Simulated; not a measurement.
Results of a calculation; reference values are marked as such.
The carbon ion C2+, 4 electrons, occupied as 1s1.75 2s2 2p0.25 (fractional occupations, a model configuration). Code: a radial shooting solver on a logarithmic mesh with Libxc functionals. Model: scalar-relativistic Kohn-Sham, r2SCAN, spin-polarised, spherical densities, finite nucleus; open shells are filled with parallel spins first; meta-GGA in the generalised Kohn-Sham scheme; Fermi nuclear charge, rms radius 2.4702 fm.

Radial electron density D(r) = 4 pi r^2 rho(r):

```
   r/bohr * D(r) (the largest magnitude, 5.65, reaches the edge; | marks zero)
  0.02067 |    *
  0.02293 |     *
  0.02525 |      *
  0.02801 |       *
  0.03083 |         *
  0.03421 |          *
  0.03766 |            *
  0.04179 |              *
    0.046 |                 *
  0.05104 |                   *
  0.05664 |                       *
  0.06234 |                          *
  0.06917 |                             *
  0.07614 |                                 *
  0.08449 |                                     *
    0.093 |                                        *
   0.1032 |                                            *
   0.1136 |                                               *
    0.126 |                                                  *
   0.1399 |                                                    *
    0.154 |                                                      *
   0.1708 |                                                      *
    0.188 |                                                     *
   0.2086 |                                                   *
   0.2297 |                                                 *
   0.2548 |                                             *
   0.2805 |                                        *
   0.3113 |                                  *
   0.3454 |                            *
   0.3802 |                       *
   0.4218 |                  *
   0.4643 |               *
   0.5152 |            *
   0.5672 |           *
   0.6293 |           *
   0.6927 |           *
   0.7686 |             *
   0.8529 |               *
   0.9388 |                *
    1.042 |                 *
    1.147 |                 *
    1.272 |                *
    1.401 |              *
    1.554 |           *
    1.711 |         *
    1.898 |      *
    2.106 |    *
    2.318 |  *
    2.572 | *
    2.832 |*
    3.142 *
    3.459 *
    3.838 *
    4.224 *
    4.687 *
```

D(r) has 2 maxima, at r = 0.169, 1.08 bohr, and minima at 0.600 bohr, inside which lie 1.82 electrons.

Run time: the calculation behind this took 0.16 s of wall time on one thread (processor not recorded).
